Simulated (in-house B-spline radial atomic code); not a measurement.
Inner levels of darmstadtium as electrons are removed. A shift is the extra binding of the orbital against the neutral atom ([Rn] 5f14 6d3/2(4) 6d5/2(5) 7s1). The density at the nucleus is averaged over the nuclear charge. Computed with an all-electron radial atomic-structure program (B-spline basis): Dirac-Hartree-Fock, jj configuration that fills j = l - 1/2 first, finite nuclei.

For ions that NIST doesn't list, the configuration is carried over from the isoelectronic series.

A number in brackets counts the electrons of a j subshell.

| ion | configuration | shift of 5d3/2 (eV) | shift of 2p3/2 (eV) | shift of 3d5/2 (eV) | radius of 5d3/2 (bohr) | radius of 2p3/2 (bohr) | radius of 3d5/2 (bohr) | Σ<r²> (bohr²) | change of density at nucleus (bohr⁻³) |
| --- | --- | --- | --- | --- | --- | --- | --- | --- | --- |
| Ds | [Rn] 5f14 6d3/2(4) 6d5/2(5) 7s1 | 0 | 0 | 0 | 0.60119 | 0.045581 | 0.11336 | 79.058 | - |
| Ds+ | [Rn] 5f14 6d3/2(4) 6d5/2(3) 7s2 | 12.453 | 12.36 | 12.351 | 0.60118 | 0.045581 | 0.11336 | 70.751 | 1679.6 |
| Ds2+ | [Rn] 5f14 6d3/2(4) 6d5/2(2) 7s2 | ? | ? | ? | ? | ? | ? | ? | ? |
| Ds3+ | [Rn] 5f14 6d3/2(4) 6d5/2(1) 7s2 | 37.897 | 37.839 | 37.775 | 0.60105 | 0.045581 | 0.11336 | 57.326 | 2614.9 |
| Ds4+ | [Rn] 5f14 6d3/2(4) 6d5/2(1) 7s1 | 49.465 | 49.475 | 49.388 | 0.60094 | 0.045581 | 0.11336 | 50.497 | 1075.1 |
| Ds5+ | [Rn] 5f14 6d3/2(4) 6d5/2(1) | 61.677 | 61.789 | 61.669 | 0.60081 | 0.045581 | 0.11336 | 44.411 | -724.8 |
| Ds6+ | [Rn] 5f14 6d3/2(4) | 77.347 | 77.664 | 77.459 | 0.60065 | 0.045581 | 0.11336 | 40.586 | -522.8 |
| Ds7+ | [Rn] 5f14 6d3/2(3) | 94.075 | 95.027 | 94.659 | 0.60115 | 0.04558 | 0.11336 | 37.337 | -215.8 |
| Ds8+ | [Rn] 5f14 6d3/2(2) | 111.47 | 113.19 | 112.63 | 0.60109 | 0.04558 | 0.11336 | 34.37 | 128.3 |
| Ds9+ | [Rn] 5f14 6d3/2(1) | 129.48 | 132.11 | 131.33 | 0.60098 | 0.04558 | 0.11336 | 31.636 | 508.1 |
| Ds10+ | [Rn] 5f14 | ? | ? | ? | ? | ? | ? | ? | ? |
| Ds11+ | [Rn] 5f5/2(6) 5f7/2(7) | ? | ? | ? | ? | ? | ? | ? | ? |
| Ds12+ | [Rn] 5f5/2(6) 5f7/2(6) | 205.38 | 212.99 | 212.52 | 0.59591 | 0.045581 | 0.11335 | 26.567 | 2953.7 |
| Ds13+ | [Rn] 5f5/2(6) 5f7/2(5) | 235.11 | 245.19 | 244.99 | 0.59332 | 0.045581 | 0.11335 | 25.418 | 4041.4 |
| Ds14+ | [Rn] 5f5/2(6) 5f7/2(4) | 265.53 | 278.4 | 278.48 | 0.59065 | 0.045582 | 0.11335 | 24.334 | 5176.6 |

Fill in the row of Ds2+.

shift of 5d3/2 (eV): 24.605; shift of 2p3/2 (eV): 24.502; shift of 3d5/2 (eV): 24.475; radius of 5d3/2 (bohr): 0.60113; radius of 2p3/2 (bohr): 0.045581; radius of 3d5/2 (bohr): 0.11336; Σ<r²> (bohr²): 63.343; change of density at nucleus (bohr⁻³): 2132.5.

Fill in the row of Ds10+.

shift of 5d3/2 (eV): 148.08; shift of 2p3/2 (eV): 151.76; shift of 3d5/2 (eV): 150.72; radius of 5d3/2 (bohr): 0.60082; radius of 2p3/2 (bohr): 0.04558; radius of 3d5/2 (bohr): 0.11336; Σ<r²> (bohr²): 29.098; change of density at nucleus (bohr⁻³): 923.3.

Fill in the row of Ds11+.

shift of 5d3/2 (eV): 176.36; shift of 2p3/2 (eV): 181.84; shift of 3d5/2 (eV): 181.08; radius of 5d3/2 (bohr): 0.59841; radius of 2p3/2 (bohr): 0.04558; radius of 3d5/2 (bohr): 0.11336; Σ<r²> (bohr²): 27.791; change of density at nucleus (bohr⁻³): 1914.

Timing: 15 timed runs behind this took 1.3 to 3.6 s of wall time each (median 1.7 s), on one thread (processor not recorded).
